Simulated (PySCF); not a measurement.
# Telling isomers of C7H11FO2 apart by NMR

PySCF 2.14.0 with density-fitted response routines calculation with coordinates at the GFN2-xTB level and shielding tensors at PBE0/pcSseg-1 (GIAO); averaged over atoms made equivalent by symmetry, fast rotation or ring inversion, non-relativistic Hamiltonian, in vacuum, single conformer.

Chemical shifts δ = σref − σ; TMS for 1H and 13C, all at this level. Splittings of carbon signals by F and P are missing where no couplings were computed. Where no couplings were computed, multiplicities follow the n + 1 count of equivalent neighbours, and m marks all less simple cases (inequivalent or close neighbours, rings, F or P nearby). Shifts are as computed. Against solution values, carbons near 30 ppm lie about +3 ppm off and those near 130 ppm about +5 ppm. Of 1211 compounds with measured shifts, 218 miss one by over three times the rms of a fit or turn the order of signals round; such compounds aren't used in these exercises.

(1) Tabulate the signals of `CO/C=C(/C(=O)F)C(C)C`, `CO[C@@H]1C[C@H](F)C[C@@H]2O[C@@H]21` and their relative energies.

(2) What is the quickest way to tell CO/C=C(/C(=O)F)C(C)C from CO[C@@H]1C[C@H](F)C[C@@H]2O[C@@H]21?

Answers

(1) 
```tsv
SMILES	carbon types	δC	δH	E rel. (kcal/mol)
CO/C=C(/C(=O)F)C(C)C	2×C 2×CH 3×CH3	170.9, 163.1, 119.6, 61.6, 28.9, 21.6	7.63 (m, 1H), 4.03 (s, 3H), 2.98 (sept, 1H), 1.25 (d, 6H)	0.0
CO[C@@H]1C[C@H](F)C[C@@H]2O[C@@H]21	4×CH 2×CH2 1×CH3	91.3, 81.8, 58.6, 48.9, 47.6, 36.3, 35.6	4.54 (m, 1H), 3.73 (s, 3H), 3.46 (m, 1H), 3.08 (m, 1H), 2.81 (m, 1H), 2.20 (m, 1H), 2.07 (m, 1H), 1.95 (m, 1H), 1.90 (m, 1H)	25.9
```

Energies are electronic energies at PBE0/pcSseg-1 on these geometries, without zero-point or thermal terms, each for the one conformer computed, which needn't be the lowest.

(2) Count the carbon signals: 6 against 7. The first has an alkene carbon bearing oxygen (CH) at 170.9 ppm, the second an sp3 CH bonded to F at 91.3 ppm. In the proton spectra the most deshielded non-exchanging signals are 7.63 (m, 1H) and 4.54 (m, 1H).

Time and hardware: two timed runs behind this (PBE0/pcSseg-1 NMR shielding; inputs of 21 atoms) took 46 s of wall time each, on one thread of Arm Neoverse V1 (where recorded). Some hosts were shared, so the times are rough.
